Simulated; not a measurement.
Harmonic frequencies (cm⁻¹) at PBE0-D4/def2-TZVP from the program: 35, 97, 148, 163, 192, 229, 276, 408, 433, 536, 567, 595, 609, 631, 647, 673, 700, 730, 930, 984, 1074, 1139, 1165, 1293, 1378, 1435, 1524, 2031, 2187, 3001, 3059, 3077, 3148.

Q: Which molecule is it?
A. `[Cl][GeH]1[CH2][GaH][O]C[O]1`
B. `S[SiH](Cl)CCl`
C. `[CH3][SbH][OH]`
D. `NC1(F)BN1`

A: A.

Wall times of runs on species here: PBE0-D4/def2-TZVP vibrational analysis (4 runs), 84 s to 3 min each. They ran on 2 to 4 threads of various AMD EPYC and Arm Neoverse processors (where recorded), plus one NVIDIA H100 GPU for one of the runs. Some shared hosts and GPUs; development build.
